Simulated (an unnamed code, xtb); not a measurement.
# Isomers of C6H6BrP in order of energy

4 gas-phase structures of C6H6BrP, from a drawn sample of its isomers (lower ones may exist). Each was relaxed with GFN2-xTB:

A. `CC1=C(Br)C=CP=C1`, a singlet
B. `CC1=PC=CC(Br)=C1`, a singlet
C. `CC1=PC=CC=C1Br`, a singlet
D. `CC1=CP=C(Br)C=C1`, a singlet

**Question.** Which do you expect lowest at r2SCAN-D4/def2-SVP, and how would the others follow?

**Answer.** Calculated order at r2SCAN-D4/def2-SVP: C (0.0), A (2.7), B (6.0), D (7.3) kJ/mol. Less than 1 kcal/mol parts C and A; A and B; B and D, so the order within those pairs means little.

Energies above the lowest of each column, in kJ/mol; the last columns are at PBE-D3(BJ)/def2-SVP geometries:

```json
{"structure": "C", "GFN2-xTB": "2.1", "HF/STO-3G": "6.9", "r2SCAN-D4/def2-SVP": "0.0", "PBE-D3(BJ)/def2-SVP": "0.0", "CCSD(T)/def2-SVP + ΔMP2/def2-TZVPP": "0.5"}
{"structure": "A", "GFN2-xTB": "0.0", "HF/STO-3G": "2.9", "r2SCAN-D4/def2-SVP": "2.7", "PBE-D3(BJ)/def2-SVP": "2.5", "CCSD(T)/def2-SVP + ΔMP2/def2-TZVPP": "0.0"}
{"structure": "B", "GFN2-xTB": "4.7", "HF/STO-3G": "4.5", "r2SCAN-D4/def2-SVP": "6.0", "PBE-D3(BJ)/def2-SVP": "6.0", "CCSD(T)/def2-SVP + ΔMP2/def2-TZVPP": "5.2"}
{"structure": "D", "GFN2-xTB": "7.2", "HF/STO-3G": "0.0", "r2SCAN-D4/def2-SVP": "7.3", "PBE-D3(BJ)/def2-SVP": "6.6", "CCSD(T)/def2-SVP + ΔMP2/def2-TZVPP": "4.7"}
```

CCSD(T)/def2-SVP + ΔMP2/def2-TZVPP puts A lowest, with C within 1 kcal/mol; HF/STO-3G picks D. CCSD(T)/def2-SVP + ΔMP2/def2-TZVPP orders those it was run on as A (0.0), C (0.5), D (4.7), B (5.2) kJ/mol. Less than 1 kcal/mol parts A and C; D and B, so the order within those pairs means little. ΔMP2 is the change of the MP2 energy from the smaller to the larger basis.

Over these structures GFN2-xTB departs from r2SCAN-D4/def2-SVP by 1.5 kJ/mol on average once a common shift is removed. The r2SCAN-D4/def2-SVP energy: about 1.3 s on a shared host (unnamed code).

Hardware for the timed runs behind this: 4 threads of Intel Xeon 6975P-C (Granite Rapids). The machines were shared, and the unnamed code was a development build.
